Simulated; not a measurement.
Ru(C5H4Me)(CO)2(CN) (C₉H₇NO₂Ru). Charge 0, multiplicity 1. Geometry r2SCAN-D4/def2-SVP; atoms count from 1.

```xyz
20

Ru   -0.9081    0.2878   -0.3140
C     1.1308   -0.2879    0.4987
C     2.3677    0.5456    0.4028
C     0.1754   -0.3129    1.5757
C    -0.8143   -1.3033    1.3027
C    -0.4721   -1.9185    0.0464
C     0.7122   -1.3006   -0.4363
H     2.5785    0.8098   -0.6437
H     3.2370   -0.0051    0.8003
H     2.2658    1.4766    0.9785
H     0.2057    0.3303    2.4565
H    -1.6566   -1.5677    1.9411
H    -1.0250   -2.7163   -0.4492
H     1.2036   -1.5179   -1.3849
C    -1.2135    2.0498    0.2005
O    -1.3754    3.1324    0.5594
C    -2.6474    0.1244   -0.9777
O    -3.7209   -0.0167   -1.3694
C    -0.2616    0.9346   -2.0843
N     0.2183    1.2555   -3.1031
```

In the def2 sets Ru takes a core potential; there is no spin–orbit coupling.

Q: Estimate the Mulliken populations from the PBE0/def2-TZVP orbitals of the program.

A: 
```csv
atom,charge (e),d electrons
Ru1,0.48,6.52
C2,0.13,–
C3,-0.45,–
C4,-0.19,–
C5,-0.15,–
C6,-0.15,–
C7,-0.13,–
H8,0.18,–
H9,0.15,–
H10,0.14,–
H11,0.16,–
H12,0.16,–
H13,0.16,–
H14,0.18,–
C15,0.00,–
O16,-0.11,–
C17,0.00,–
O18,-0.10,–
C19,-0.31,–
N20,-0.13,–
```
Mulliken values and Mayer orders depend strongly on the basis.

Q: And the Mayer bond orders between bonded heavy atoms (over 0.3)?

A: Ru1–C2 0.38 (2.27 Å); Ru1–C4 0.40 (2.26 Å); Ru1–C5 0.41 (2.27 Å); Ru1–C6 0.39 (2.28 Å); Ru1–C7 0.38 (2.27 Å); Ru1–C15 1.14 (1.86 Å); Ru1–C17 1.12 (1.87 Å); Ru1–C19 0.89 (1.99 Å); C2–C3 0.95 (1.49 Å); C2–C4 1.16 (1.44 Å); C2–C7 1.19 (1.44 Å); C4–C5 1.27 (1.43 Å); C5–C6 1.18 (1.44 Å); C6–C7 1.31 (1.42 Å); C15–O16 2.25 (1.15 Å); C17–O18 2.26 (1.15 Å); C19–N20 2.96 (1.17 Å).
